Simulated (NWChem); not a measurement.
```
                        SMILES   formula       geometry optimised at
-  ---------------------------  --------  --------------------------
A                  FC[SiH](F)F   CH3F3Si  B3LYP/6-31G* (spherical d)
B                 C1=NC[SiH2]1   C2H5NSi               PBE0/def2-SVP
C           [SiH2]([SiH3])OC=O  CH6O2Si2               PBE0/def2-SVP
D  [CH3][Ge]([CH3])([CH3])[Cl]  C3H9ClGe               PBE0/def2-SVP
```

**Question.** Rank by dipole moment, lowest first, as NWChem gives it at BHandHLYP/def2-SVP. Flexible species stand in one conformer each, which need not be the lowest.

**Answer.** C (1.41 D), B (1.86 D), D (2.79 D), A (3.12 D)
